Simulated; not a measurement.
Born–Oppenheimer molecular dynamics of CH$_{6}$B$_{2}$S (10 atoms, charge 0, multiplicity 1). It starts from a relaxed structure.

Theory: RKS PBE/6-31G* in the program.

```
ensemble                      : NVE (velocity Verlet)
time step                     : 0.25 fs
steps asked                   : 150
starting velocities drawn for : 400 K
seed                          : 396227
```

Frames 0.25 fs apart, positions in Å, forces in eV/Å.

Velocities at 15 fs (Å/ps):

```
B -0.85 -2.12 5.44
C -0.32 2.07 -0.21
B -7.51 0.62 0.38
S 2.36 -1.74 -0.52
H 9.13 8.94 2.95
H 11.82 26.85 -2.76
H -14.36 11.65 -4.88
H 13.05 -5.18 -14.23
H 0.47 -4.67 -33.32
H -1.70 9.15 8.77
```

```xyz
10
Properties=species:S:1:pos:R:3:forces:R:3 time_fs=15 energy_less_start_eV=0.183 T=223
B -0.762 1.251 -0.090 1.22 1.53 1.01
C -0.388 -0.024 0.714 0.07 -0.03 0.80
B 0.967 -0.414 0.016 -0.36 -0.56 0.00
S 1.266 -1.708 -1.183 0.31 -0.01 -0.11
H -1.507 1.207 -0.987 -0.70 -0.09 -0.72
H -0.201 2.391 0.147 -0.59 -1.42 -0.25
H 0.020 0.232 1.750 -0.73 -0.24 -0.77
H -1.174 -0.827 0.709 0.55 0.42 0.03
H 1.965 0.124 0.336 0.55 0.42 0.01
H 0.032 -2.237 -1.339 -0.32 -0.01 0.00
10
Properties=species:S:1:pos:R:3:forces:R:3 time_fs=15.25 energy_less_start_eV=0.191 T=216
B -0.762 1.250 -0.088 1.27 1.65 1.00
C -0.389 -0.024 0.714 0.06 -0.04 0.77
B 0.965 -0.414 0.016 -0.31 -0.58 -0.05
S 1.266 -1.708 -1.183 0.28 0.01 -0.09
H -1.505 1.210 -0.986 -0.72 -0.10 -0.74
H -0.198 2.397 0.146 -0.63 -1.51 -0.25
H 0.016 0.234 1.749 -0.70 -0.24 -0.72
H -1.170 -0.828 0.706 0.51 0.41 0.04
H 1.965 0.123 0.327 0.56 0.44 0.04
H 0.031 -2.235 -1.337 -0.32 -0.03 -0.01
10
Properties=species:S:1:pos:R:3:forces:R:3 time_fs=15.5 energy_less_start_eV=0.196 T=211
B -0.762 1.250 -0.087 1.29 1.74 0.96
C -0.389 -0.023 0.714 0.06 -0.05 0.73
B 0.963 -0.414 0.017 -0.25 -0.59 -0.09
S 1.267 -1.709 -1.184 0.25 0.02 -0.07
H -1.503 1.212 -0.986 -0.72 -0.10 -0.74
H -0.196 2.403 0.145 -0.66 -1.59 -0.24
H 0.012 0.237 1.747 -0.67 -0.24 -0.66
H -1.167 -0.829 0.702 0.47 0.39 0.06
H 1.966 0.122 0.319 0.56 0.46 0.06
H 0.030 -2.233 -1.335 -0.32 -0.05 -0.02
10
Properties=species:S:1:pos:R:3:forces:R:3 time_fs=15.75 energy_less_start_eV=0.199 T=208
B -0.762 1.250 -0.085 1.30 1.83 0.91
C -0.389 -0.022 0.715 0.05 -0.05 0.68
B 0.961 -0.414 0.017 -0.18 -0.59 -0.13
S 1.268 -1.709 -1.184 0.21 0.04 -0.05
H -1.502 1.214 -0.987 -0.72 -0.11 -0.72
H -0.194 2.407 0.144 -0.69 -1.64 -0.23
H 0.007 0.240 1.745 -0.63 -0.24 -0.59
H -1.163 -0.830 0.699 0.42 0.36 0.07
H 1.967 0.121 0.311 0.55 0.47 0.08
H 0.029 -2.231 -1.333 -0.32 -0.06 -0.03
10
Properties=species:S:1:pos:R:3:forces:R:3 time_fs=16 energy_less_start_eV=0.200 T=208
B -0.762 1.249 -0.084 1.29 1.89 0.84
C -0.389 -0.022 0.715 0.05 -0.05 0.62
B 0.960 -0.413 0.017 -0.10 -0.58 -0.16
S 1.268 -1.710 -1.184 0.16 0.05 -0.03
H -1.501 1.216 -0.988 -0.70 -0.11 -0.70
H -0.193 2.410 0.143 -0.71 -1.69 -0.22
H 0.002 0.242 1.742 -0.59 -0.23 -0.50
H -1.158 -0.830 0.695 0.36 0.32 0.08
H 1.968 0.121 0.302 0.53 0.47 0.10
H 0.028 -2.228 -1.331 -0.30 -0.07 -0.04
10
Properties=species:S:1:pos:R:3:forces:R:3 time_fs=16.25 energy_less_start_eV=0.198 T=209
B -0.762 1.249 -0.082 1.26 1.94 0.75
C -0.389 -0.021 0.715 0.05 -0.04 0.55
B 0.958 -0.413 0.017 0.00 -0.57 -0.19
S 1.269 -1.710 -1.184 0.12 0.05 -0.01
H -1.501 1.218 -0.989 -0.67 -0.11 -0.65
H -0.191 2.413 0.141 -0.72 -1.72 -0.21
H -0.003 0.244 1.739 -0.53 -0.22 -0.40
H -1.154 -0.830 0.692 0.29 0.28 0.10
H 1.970 0.121 0.294 0.50 0.47 0.12
H 0.027 -2.226 -1.328 -0.29 -0.08 -0.04
10
Properties=species:S:1:pos:R:3:forces:R:3 time_fs=16.5 energy_less_start_eV=0.194 T=213
B -0.762 1.249 -0.081 1.21 1.98 0.65
C -0.389 -0.021 0.715 0.05 -0.04 0.46
B 0.956 -0.413 0.017 0.10 -0.55 -0.22
S 1.269 -1.711 -1.184 0.06 0.06 0.00
H -1.501 1.220 -0.990 -0.63 -0.11 -0.60
H -0.191 2.414 0.140 -0.72 -1.73 -0.19
H -0.009 0.247 1.736 -0.48 -0.21 -0.29
H -1.149 -0.831 0.689 0.22 0.23 0.11
H 1.972 0.122 0.286 0.46 0.46 0.13
H 0.025 -2.224 -1.326 -0.27 -0.09 -0.05
10
Properties=species:S:1:pos:R:3:forces:R:3 time_fs=16.75 energy_less_start_eV=0.188 T=219
B -0.761 1.250 -0.079 1.15 2.00 0.53
C -0.389 -0.021 0.715 0.05 -0.03 0.36
B 0.954 -0.414 0.017 0.21 -0.52 -0.24
S 1.270 -1.711 -1.184 0.01 0.06 0.02
H -1.501 1.222 -0.992 -0.58 -0.11 -0.53
H -0.190 2.415 0.138 -0.72 -1.73 -0.18
H -0.015 0.249 1.733 -0.42 -0.19 -0.16
H -1.144 -0.831 0.685 0.15 0.18 0.12
H 1.974 0.122 0.278 0.40 0.44 0.14
H 0.024 -2.222 -1.324 -0.24 -0.10 -0.06
10
Properties=species:S:1:pos:R:3:forces:R:3 time_fs=17 energy_less_start_eV=0.181 T=225
B -0.761 1.250 -0.077 1.07 2.00 0.40
C -0.389 -0.020 0.715 0.05 -0.02 0.26
B 0.952 -0.414 0.017 0.33 -0.49 -0.27
S 1.271 -1.712 -1.184 -0.05 0.07 0.04
H -1.502 1.223 -0.995 -0.52 -0.12 -0.45
H -0.190 2.414 0.137 -0.71 -1.72 -0.15
H -0.021 0.251 1.729 -0.36 -0.17 -0.03
H -1.139 -0.830 0.682 0.07 0.12 0.12
H 1.976 0.123 0.270 0.34 0.43 0.15
H 0.022 -2.220 -1.322 -0.21 -0.10 -0.06
10
Properties=species:S:1:pos:R:3:forces:R:3 time_fs=17.25 energy_less_start_eV=0.174 T=232
B -0.761 1.250 -0.075 0.99 2.00 0.26
C -0.389 -0.019 0.715 0.04 -0.02 0.15
B 0.950 -0.414 0.017 0.45 -0.46 -0.28
S 1.271 -1.712 -1.185 -0.12 0.07 0.05
H -1.503 1.225 -0.997 -0.46 -0.12 -0.37
H -0.191 2.412 0.135 -0.70 -1.69 -0.13
H -0.028 0.252 1.726 -0.29 -0.14 0.11
H -1.135 -0.830 0.679 -0.01 0.06 0.13
H 1.979 0.124 0.262 0.28 0.40 0.16
H 0.020 -2.218 -1.320 -0.18 -0.11 -0.07
10
Properties=species:S:1:pos:R:3:forces:R:3 time_fs=17.5 energy_less_start_eV=0.166 T=240
B -0.760 1.250 -0.074 0.89 1.97 0.12
C -0.389 -0.019 0.716 0.04 -0.01 0.03
B 0.948 -0.414 0.017 0.58 -0.42 -0.30
S 1.272 -1.712 -1.185 -0.18 0.07 0.07
H -1.504 1.227 -1.000 -0.39 -0.12 -0.28
H -0.192 2.410 0.133 -0.68 -1.64 -0.11
H -0.034 0.254 1.723 -0.23 -0.11 0.25
H -1.130 -0.830 0.676 -0.09 0.00 0.13
H 1.982 0.126 0.255 0.20 0.38 0.16
H 0.018 -2.216 -1.318 -0.15 -0.11 -0.08
10
Properties=species:S:1:pos:R:3:forces:R:3 time_fs=17.75 energy_less_start_eV=0.159 T=246
B -0.760 1.251 -0.072 0.78 1.93 -0.03
C -0.389 -0.018 0.716 0.04 0.00 -0.09
B 0.946 -0.414 0.017 0.72 -0.38 -0.32
S 1.272 -1.713 -1.185 -0.25 0.07 0.08
H -1.506 1.228 -1.003 -0.32 -0.12 -0.18
H -0.193 2.406 0.131 -0.65 -1.58 -0.08
H -0.041 0.256 1.719 -0.16 -0.09 0.40
H -1.125 -0.830 0.673 -0.17 -0.06 0.14
H 1.985 0.127 0.247 0.13 0.35 0.17
H 0.016 -2.215 -1.316 -0.11 -0.11 -0.08
```

Of the whole run (38 fs, mean temperature of the second half 197 K): The conserved energy stayed within 0.076 meV per atom of its start (net change 0.033 meV per atom), so the integration is sound. A run of 0.037 ps of so small a system gives no equilibrium averages.

Time of the run: 2.9 min on 1 thread of Intel(R) Xeon(R) 6975P-C (Granite Rapids), with other jobs on the host, peak memory 0.12 GiB.
